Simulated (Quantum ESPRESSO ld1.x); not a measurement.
Problem. The radium ion Ra45+, 43 electrons, occupied as [Kr] 4d7 (the NIST ground configuration). Calculated with ld1.x of Quantum ESPRESSO 7.5: Dirac Kohn-Sham, PW91, spin-unpolarised, spherical densities, point nucleus; open shells fill j = l - 1/2 first. Some entries of the table are withheld. Estimate them.

orbital,occ.,eigenvalue (hartree),<r^2> (bohr^2)
1s1/2,2,-3900.35,0.0002958
2s1/2,2,-779.208,0.004390
2p1/2,2,-753.012,(1)
2p3/2,4,-639.912,(2)
3s1/2,2,-249.894,0.02794
3p1/2,2,(3),0.02519
3p3/2,4,(4),0.03106
3d3/2,4,-193.606,0.02338
3d5/2,6,-188.145,0.02493
4s1/2,2,-110.436,0.1150
4p1/2,2,-105.279,0.1130
4p3/2,4,-97.0719,0.1322
4d3/2,4,-89.0261,(5)
4d5/2,3,-87.3431,(6)
4f5/2,0,-77.7838,0.1071
4f7/2,0,-77.2777,0.1091
5s1/2,0,-61.6410,0.3482
5p1/2,0,-59.1964,0.3530
5p3/2,0,-55.8032,0.3971

Solution. 
(1) 2p1/2 <r^2> (bohr^2): 0.003054
(2) 2p3/2 <r^2> (bohr^2): 0.004224
(3) 3p1/2 eigenvalue (hartree): -238.250
(4) 3p3/2 eigenvalue (hartree): -211.991
(5) 4d3/2 <r^2> (bohr^2): 0.1247
(6) 4d5/2 <r^2> (bohr^2): 0.1300

The calculation behind this took 1.6 s (wall time) on one thread (processor not recorded).
